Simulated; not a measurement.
A set of 12 reactions (ligand exchange), with CCSD(T)/CBS values in kJ/mol:

| reaction | ΔE |
| --- | --- |
| `B[SiH](F)Cl` + `BC(O)O` → `BOC(B)O` + `F[SiH2]Cl` | -145.1 |
| `S=C[SiH2][SnH3]` + HCl → `Cl[SiH2][SnH3]` + `C=S` | -86.5 |
| `[NH2][GeH2][SiH2]Cl` + `N[SiH](O)Cl` → `[NH2][GeH2][O][SiH](N)Cl` + `[SiH3]Cl` | -55.5 |
| `[CH3][GeH]([Cl])[Cl]` + HBr → `[Cl][GeH]([Cl])[Br]` + CH₄ | -75.5 |
| `CB[SiH2]CC` + `OC=[Se]` → `CBOC=[Se]` + `CC[SiH3]` | -150.8 |
| `[SiH3][CH]1[NH][AlH]1` + `C[CH2][AlH][OH]` → `C[CH2][AlH][O][SiH3]` + `[CH2]1[NH][AlH]1` | -103.0 |
| `[SiH3][CH2][GeH2][SH]` + `OC(F)[SiH3]` → `FC([SiH3])O[SiH3]` + `[CH3][GeH2][SH]` | -77.9 |
| `[OH][Zr]([F])([F])[F]` + HCl → `[F][Zr]([F])([F])[Cl]` + H₂O | -25.5 |
| `NBC[SiH2]Cl` + `[SH][GeH2][Cl]` → `Cl[SiH2][S][GeH2][Cl]` + `CBN` | -52.4 |
| `C=C[Si@@H](O)[Si@@H](O)F` + HCl → `C=C[Si@H](O)[Si@@H](O)Cl` + H–F | 37.2 |
| `F[SiH2]SS` + `O=CO` → `O=CO[SiH2]F` + `SS` | -30.5 |
| `[CH3][SnH2][SeH]` + CH₃OH → `C[O][SnH2][SeH]` + CH₄ | -41.6 |

Isolated molecules relaxed with PBE0-D4/def2-TZVP; ΔE leaves out vibrations. CCSD(T)/CBS adds triple-zeta CCSD(T) − MP2 to the extrapolated MP2 energy (def2 sets, frozen cores). This one scheme is used for every species. Functionals use def2-TZVPP. B3LYP here is the variant with VWN-RPA as its local correlation; programs differ in this. def2 core potentials past Kr. For Br, Ge, Se, Sn, Zr outer-core shells are correlated without core-valence functions, which leaves a few kJ/mol of doubt a bond. Scalar relativity is left out up to krypton. One conformer a species, not always the lowest. Close contacts that the SMILES don't draw, and that count in the energies: O···B 1.66 Å in `BC(O)O`; B···O 1.72 Å in `BOC(B)O`.

Problem. Give the mean, mean absolute and largest difference (level minus CCSD(T)/CBS, kJ/mol) for: PBE-D4, r2SCAN-D4, PBE0-D4, B3LYP-D4, ωB97M-V, PBE, r2SCAN, PBE0, B3LYP, MP2/def2-TZVPP, CCSD(T)/def2-TZVPP, HF/def2-QZVPP, MP2/def2-QZVPP, CCSD/CBS(def2). (Best estimate.)

Solution. The program gave:
```csv
level,mean,mean absolute,largest
PBE-D4,7.0,9.3,18.9
r2SCAN-D4,0.7,3.5,-7.1
PBE0-D4,4.5,6.8,13.4
B3LYP-D4,-1.6,3.0,-7.7
ωB97M-V,-0.1,2.0,-3.9
PBE,7.6,8.6,21.6
r2SCAN,0.9,3.7,-7.3
PBE0,5.1,6.5,16.3
B3LYP,-0.6,5.4,13.7
MP2/def2-TZVPP,-1.9,3.2,-9.5
CCSD(T)/def2-TZVPP,0.4,2.6,-5.9
HF/def2-QZVPP,-11.1,15.4,-29.1
MP2/def2-QZVPP,-2.4,3.0,-6.9
CCSD/CBS(def2),-0.6,2.0,-4.4
```

The largest T1 diagnostic in the set is 0.017, for `[OH][Zr]([F])([F])[F]` (customary mark 0.02).

CCSD(T)/CBS is a level of theory with its own doubt, and the functionals carry their triple-zeta basis error, so these figures describe this set and don't rank the functionals.

Wall times of runs on species here (2 to 16 atoms): PBE-D4/def2-TZVPP single point (45 runs), 0.2 to 14 s each on 2 to 4 threads, plus one NVIDIA H100 GPU for 4 of the runs; B3LYP-D4/def2-TZVPP single point (45 runs), 0.25 to 15 s each on 2 to 4 threads, plus one NVIDIA H100 GPU for 4 of the runs; B97M-V/def2-TZVPP single point (34 runs), 0.45 to 17 s each on 2 to 4 threads; CCSD(T)/def2-QZVPP single point (12 runs), 0.75 s to 8 min each on 2 threads, plus one NVIDIA H100 GPU for 2 of the runs; PBE0-D4/def2-TZVP relaxation (45 runs), 0.65 to 94 s each on 2 to 4 threads, plus one NVIDIA H100 GPU for 4 of the runs; PBE0-D4/def2-TZVP vibrational analysis (34 runs), 0.8 s to 7.6 min each on 2 to 4 threads. They ran on various AMD EPYC, Arm Neoverse and Intel Xeon processors (where recorded). Some hosts and some GPUs were shared with other jobs. The program was a development build.
